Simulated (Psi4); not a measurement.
C5H15NSi, charge -1, doublet, at a GFN2-xTB geometry (a state made from the parent by changing its charge; the spin is typed, not shown lowest) (a gas-phase anion, which may not be bound at this level); CAM-B3LYP/6-31G* (Psi4 1.11).

Input for Psi4:
```
memory 2 GB

molecule mol {
-1 2
  C     1.577281   -0.978846    0.868627
  N     1.059337    0.038311    0.010851
  C     1.883587    0.205313   -1.139548
  Si   -0.724663    0.179230   -0.248392
  C    -1.024418   -1.820727   -0.625508
  C    -1.572454    0.151167    1.492867
  C    -0.611997    2.204955   -0.283584
  H     0.921640   -1.101355    1.727334
  H     1.680234   -1.963818    0.370638
  H     2.582397   -0.700688    1.233994
  H     1.935868   -0.704375   -1.773238
  H     1.487774    1.012965   -1.749416
  H     2.919498    0.454406   -0.851146
  H    -0.756999   -2.450553    0.226930
  H    -2.061640   -2.048311   -0.874847
  H    -0.414666   -2.148571   -1.469890
  H    -0.940886    0.586021    2.268034
  H    -1.846723   -0.851938    1.814824
  H    -2.489184    0.737773    1.468801
  H    -1.607914    2.641946   -0.202348
  H    -0.176715    2.589834   -1.206461
  H    -0.014755    2.598104    0.541205
}

set basis 6-31g*
set reference uks
set scf_type pk
set puream true
set d_convergence 1e-8
set dft_radial_points 99
set dft_spherical_points 590

energy('cam-b3lyp')
print_variables()
```

It wrote (shortened):

```
   => Loading Basis Set <=

    Name: 6-31G*
    Role: ORBITAL
    Keyword: BASIS

         ---------------------------------------------------------
                                   SCF
               by Justin Turney, Rob Parrish, Andy Simmonett
                          and Daniel G. A. Smith
                              UKS Reference
         ---------------------------------------------------------

  ==> Geometry <==

    Molecular point group: c1
    Full point group: C1

    Geometry (in Angstrom), charge = -1, multiplicity = 2:

       Center              X                  Y                   Z               Mass
    ------------   -----------------  -----------------  -----------------  -----------------
         C            1.587430004303    -0.990238294438     0.881494126850    12.000000000000
         N            1.069486004303     0.026918705562     0.023718126850    14.003074004430
         C            1.893736004303     0.193920705562    -1.126680873150    12.000000000000
         SI          -0.714513995697     0.167837705562    -0.235524873150    27.976926534650
         C           -1.014268995697    -1.832119294438    -0.612640873150    12.000000000000
         C           -1.562304995697     0.139774705562     1.505734126850    12.000000000000
         C           -0.601847995697     2.193562705562    -0.270716873150    12.000000000000
         H            0.931789004303    -1.112747294438     1.740201126850     1.007825032230
         H            1.690383004303    -1.975210294438     0.383505126850     1.007825032230
         H            2.592546004303    -0.712080294438     1.246861126850     1.007825032230
         H            1.946017004303    -0.715767294438    -1.760370873150     1.007825032230
         H            1.497923004303     1.001572705562    -1.736548873150     1.007825032230
         H            2.929647004303     0.443013705562    -0.838278873150     1.007825032230
         H           -0.746849995697    -2.461945294438     0.239797126850     1.007825032230
         H           -2.051490995697    -2.059703294438    -0.861979873150     1.007825032230
         H           -0.404516995697    -2.159963294438    -1.457022873150     1.007825032230
         H           -0.930736995697     0.574628705562     2.280901126850     1.007825032230
         H           -1.836573995697    -0.863330294438     1.827691126850     1.007825032230
[...]
      Ntotal   =   66.9999947321 ; deviation = -5.268e-06

   @Spin Contamination Metric:   3.086683911E-03
   @S^2 Expected:                7.500000000E-01
   @S^2 Observed:                7.530866839E-01
   @S   Expected:                5.000000000E-01
   @S   Observed:                5.000000000E-01

    Orbital Energies [Eh]
    ---------------------

    Alpha Occupied:

[...]
      34A      0.039637

    Alpha Virtual:

[...]
    Beta Occupied:

[...]
    Beta Virtual:

[...]
    Final Occupation by Irrep:
              A
    DOCC [    33 ]
    SOCC [     1 ]
    NA   [    34 ]
    NB   [    33 ]

  @UKS Final Energy:  -543.57439101807165

   => Energetics <=

    Nuclear Repulsion Energy =            411.1221338208067664
    One-Electron Energy =               -1571.5689514243763369
    Two-Electron Energy =                 661.3088551943978928
    DFT Exchange-Correlation Energy =     -44.4364286089000089
    Empirical Dispersion Energy =           0.0000000000000000
    VV10 Nonlocal Energy =                  0.0000000000000000
    Total Energy =                       -543.5743910180716512

  UHF NO Occupations:
  HONO-2 :   32  A 1.9994464
  HONO-1 :   33  A 1.9993098
  HONO-0 :   34  A 1.0000000
  LUNO+0 :   35  A 0.0006902
  LUNO+1 :   36  A 0.0005536
  LUNO+2 :   37  A 0.0001609
  LUNO+3 :   38  A 0.0000378

Computation Completed

Properties will be evaluated at   0.000000,   0.000000,   0.000000 [a0]

Properties computed using the SCF density matrix

 Multipole Moments:

 ------------------------------------------------------------------------------------
     Multipole            Electronic (a.u.)      Nuclear  (a.u.)        Total (a.u.)
 ------------------------------------------------------------------------------------

 L = 1.  Multiply by 2.5417464519 to convert [e a0] to [Debye]
 Dipole X            :         -0.3288119            1.2658033            0.9369915
 Dipole Y            :          1.1371236           -1.4208519           -0.2837282
 Dipole Z            :         -1.1738396            1.6048260            0.4309865
 Magnitude           :                                                    1.0696748

 ------------------------------------------------------------------------------------

  Variable Map:
  ----------------------------------------------------------------------------
[...]
  Array Variable Map:
  ----------------------------------------------------------------------------
[...]
[...]
```
